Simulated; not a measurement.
The numbers below are computed, except where a source is named.
Species: Bi3+. Configuration: [Xe] 4f14 5d10 6s1.75 6d0.25 (fractional occupations, a model configuration). Level of theory: scalar-relativistic Kohn-Sham, r2SCAN, spin-polarised, spherical densities, finite nucleus; open shells are filled with parallel spins first (spin-orbit coupling, left out, can overturn this in heavy ions); meta-GGA in the generalised Kohn-Sham scheme; Fermi nuclear charge, rms radius 5.5211 fm (a radial shooting solver on a logarithmic mesh with Libxc functionals).

Normalised radial functions P(r) = r R(r), r in bohr:

r            5d up
0.0008258   0.0000
0.000969    0.0000
0.001128    0.0000
0.001324    0.0000
0.001554    0.0000
0.001809    0.0001
0.002122    0.0001
0.002471    0.0001
0.0029      0.0002
0.003376    0.0003
0.003961    0.0005
0.004649    0.0007
0.005412    0.0011
0.006351    0.0017
0.007393    0.0025
0.008676    0.0038
0.01018     0.0058
0.01185     0.0085
0.01391     0.0128
0.01619     0.0185
0.019       0.0272
0.0223      0.0395
0.02596     0.0555
0.03046     0.0781
0.03547     0.1061
0.04162     0.1431
0.04845     0.1851
0.05686     0.2348
0.06672     0.2856
0.07768     0.3279
0.09115     0.3555
0.1061      0.3532
0.1245      0.3074
0.1461      0.2077
0.1701      0.0636
0.1996     -0.1246
0.2324     -0.3085
0.2727     -0.4623
0.3175     -0.5260
0.3726     -0.4716
0.4373     -0.2847
0.5091     -0.0088
0.5974      0.3325
0.6954      0.6426
0.8161      0.8898
0.9577      1.0148
1.115       1.0132
1.308       0.9064
1.523       0.7422
1.787       0.5462
2.098       0.3628
2.442       0.2216
2.866       0.1161
3.336       0.0545
3.915       0.0207
4.558       0.0069
5.348       0.0017
6.276       0.0003
7.307       0.0000
8.575       0.0000
9.982       0.0000
11.71       0.0000

5d up: eigenvalue -56.784 eV, 2 radial nodes at r = 0.180, 0.511 bohr, <r> = 1.22 bohr, 90 % of the charge inside 1.82 bohr.

The run behind this took 0.3 s of wall time on one thread (processor not recorded).
